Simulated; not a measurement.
The numbers below are computed, except where a source is named.
Question: All-electron atom: the californium ion Cf13+ in [Hg] 5f3 6p2 (the NIST ground configuration). Code: a radial shooting solver on a logarithmic mesh with Libxc functionals. Model: Dirac Kohn-Sham, BLYP, spin-unpolarised, spherical densities, finite nucleus; open shells fill j = l - 1/2 first; Fermi nuclear charge, rms radius 5.84 fm (estimated from 0.836 A^(1/3) + 0.57 fm). Some entries of the table are withheld. Estimate them.

| orbital | occ. | eigenvalue (hartree) | <1/r> (bohr^-1) | r(max) (bohr) |
|---|---|---|---|---|
| 1s1/2 | 2 | -4974.202 | 137.8 | 0.007213 |
| 2s1/2 | 2 | (1) | 35.37 | 0.04398 |
| 2p1/2 | 2 | -928.5620 | 35.41 | (2) |
| 2p3/2 | 4 | -735.0164 | 24.53 | (3) |
| 3s1/2 | 2 | -253.4824 | 12.77 | 0.1246 |
| 3p1/2 | 2 | -239.2110 | 12.70 | (4) |
| 3p3/2 | 4 | -193.8774 | 9.809 | (5) |
| 3d3/2 | 4 | -171.2702 | 9.713 | (6) |
| 3d5/2 | 6 | -162.4265 | 9.172 | (7) |
| 4s1/2 | 2 | -73.27853 | 5.486 | 0.2763 |
| 4p1/2 | 2 | -66.66106 | (8) | 0.2715 |
| 4p3/2 | 4 | -54.44637 | (9) | 0.3079 |
| 4d3/2 | 4 | -43.94089 | 4.218 | 0.2946 |
| 4d5/2 | 6 | -41.74641 | 4.027 | 0.3048 |
| 4f5/2 | 6 | -27.91854 | 3.786 | 0.2552 |
| 4f7/2 | 8 | -27.31547 | 3.714 | 0.2595 |
| 5s1/2 | 2 | -23.22854 | 2.500 | 0.5630 |
| 5p1/2 | 2 | -20.50362 | 2.394 | 0.5747 |
| 5p3/2 | 4 | -17.30902 | 2.028 | 0.6460 |
| 5d3/2 | 4 | -13.24560 | 1.833 | 0.6824 |
| 5d5/2 | 6 | -12.74568 | 1.763 | 0.7039 |
| 6s1/2 | 2 | -9.46857 | 1.202 | 1.111 |
| 6p1/2 | 2 | -8.45965 | 1.129 | 1.169 |
| 5f5/2 | 3 | (10) | 1.429 | 0.7981 |
| 5f7/2 | 0 | (11) | 1.406 | 0.8096 |
| 6p3/2 | 0 | -7.59556 | 0.9949 | 1.300 |

Answer: 
(1) 2s1/2 eigenvalue (hartree): -959.1533
(2) 2p1/2 r(max) (bohr): 0.03075
(3) 2p3/2 r(max) (bohr): 0.04049
(4) 3p1/2 r(max) (bohr): 0.1148
(5) 3p3/2 r(max) (bohr): 0.1340
(6) 3d3/2 r(max) (bohr): 0.1025
(7) 3d5/2 r(max) (bohr): 0.1075
(8) 4p1/2 <1/r> (bohr^-1): 5.381
(9) 4p3/2 <1/r> (bohr^-1): 4.391
(10) 5f5/2 eigenvalue (hartree): -8.07848
(11) 5f7/2 eigenvalue (hartree): -7.98179

Run time: the calculation behind this took 0.18 s of wall time on one thread (processor not recorded).
